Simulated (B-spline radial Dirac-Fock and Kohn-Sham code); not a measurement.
These are calculated numbers from a radial B-spline solver; the model is independent-particle radiative and Coulomb Auger rates from relativistic LDA hole-state orbitals, with Dirac-Fock energies. Free neutral atoms.

Problem. Order these holes by fluorescence yield, smallest first.
A. Np L3 (2p3/2)
B. Ge M4 (3d3/2)
C. Tb L3 (2p3/2)
D. I M5 (3d5/2)
E. Rb K (1s)

Solution. B (1.30e-05), D (0.000352), C (0.175), A (0.448), E (0.670).
